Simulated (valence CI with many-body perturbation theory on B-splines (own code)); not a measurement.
Ladder of approximations for Rf XXXIII

Computed by relativistic CI+MBPT: four valence electrons over a frozen Dirac-Fock core [Xe] 4f14, radial functions for each j: 9 s, 9 p, 10 d, 8 f, 5 g, 3 h, 1 i, with the one-electron correlation potential Σ1 (screened to all orders), the two-electron term Σ2, the three-electron term Σ3, Breit, model QED; selected single and double excitations, second order for the rest (own B-spline code, finite nucleus).

The last digits are not significant, and no measured levels were compared; by estimate large intervals hold to a few tenths of a per cent, small ones and those within an open d or f shell to about a per cent. The list stops below the first excitations out of the core. Only levels of the ground parity were solved; by the run's estimate the other parity begins above the list, which can be wrong where configurations are misplaced.

Each rung adds one term. CI alone is the Dirac-Coulomb CI over the frozen core; QED comes last and gives the full result, which names the levels. Energies are above (5d3/2^4) J=0 on the same rung, in cm⁻¹.

Levels are named by their leading jj configuration (3d3/2^4 stands for four electrons in 3d with j = 3/2), which in mixed levels can hold well under half, so a name can repeat and another be missing. Letters in brackets count levels of one name in rising energy.

```
                    Level  CI alone    + Σ1    + Σ2    + Σ3  + Breit    Full
      (5d3/2^3 5d5/2) J=1    177720  179470  180152  180489   177660  178113
      (5d3/2^3 5d5/2) J=4    210232  212013  210613  210509   207345  207799
      (5d3/2^3 5d5/2) J=2    214556  216370  215659  215611   212584  213049
      (5d3/2^3 5d5/2) J=3    222602  224410  222869  222644   219608  220069
(5d3/2^2 5d5/2^2) J=2 [a]    376655  380116  381136  381381   375789  376685
(5d3/2^2 5d5/2^2) J=0 [a]    376061  379552  381641  381635   376074  376979
(5d3/2^2 5d5/2^2) J=4 [a]    386713  390237  390239  390458   384536  385445
(5d3/2^2 5d5/2^2) J=3 [a]    389099  392620  392571  392569   386783  387691
    (5d3/2^2 5d5/2^2) J=5    401858  405389  403873  403812   397738  398643
    (5d3/2^2 5d5/2^2) J=6    411720  415271  412853  412884   406579  407485
    (5d3/2^2 5d5/2^2) J=1    408659  412197  412554  412371   406653  407564
(5d3/2^2 5d5/2^2) J=3 [b]    417311  420825  419917  419617   413784  414686
(5d3/2^2 5d5/2^2) J=4 [b]    421778  425325  424131  423490   417460  418369
(5d3/2^2 5d5/2^2) J=2 [b]    422613  426150  425740  425391   419544  420454
(5d3/2^2 5d5/2^2) J=2 [c]    449464  452995  454059  453426   447741  448650
(5d3/2^2 5d5/2^2) J=4 [c]    463245  466805  464786  464063   458187  459099
(5d3/2^2 5d5/2^2) J=2 [d]    490386  493980  492793  491544   485806  486727
(5d3/2^2 5d5/2^2) J=0 [b]    525983  529642  529885  528388   522728  523665
  (5d3/2 5d5/2^3) J=4 [a]    585279  590518  592155  592055   583453  584809
```

Question: How does the ionisation energy move along the ladder, and which term matters most?

Answer: CI alone 1033.7, + Σ1 1036.2, + Σ2 1038.0, + Σ3 1037.9, + Breit 1037.1, + QED 1037.2 eV. The largest step is Σ1, 2.5 eV. NIST lists 1036 ± 4 eV (theoretical).

Run time: the calculation behind this needed 2.6 min of wall time on one thread of AMD EPYC 7R43 (Zen 3). The host was shared with other jobs, which can slow a run.
